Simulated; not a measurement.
The gradient vanishes at this geometry of C2H4AlN.

```xyz
8

N      0.3229     1.5504    -0.1958
C     -0.6962     0.7771     0.0110
C     -0.4485    -0.7317     0.1301
Al     1.3555    -0.0016    -0.1724
H     -1.7135     1.1853     0.1001
H     -0.9643    -1.3062    -0.6429
H     -0.7420    -1.1320     1.1034
H      2.8861    -0.3414    -0.3333
```
Charge 0, spin multiplicity 1.

Question: Is this stationary point a minimum or a saddle point for frozen-core MP2/def2-TZVP, restricted? Give the evidence from the Hessian.

Answer: Minimum. Vibrational wavenumbers (cm⁻¹): 96, 432, 533, 572, 652, 653, 816, 823, 906, 1076, 1113, 1312 (the lowest ones).
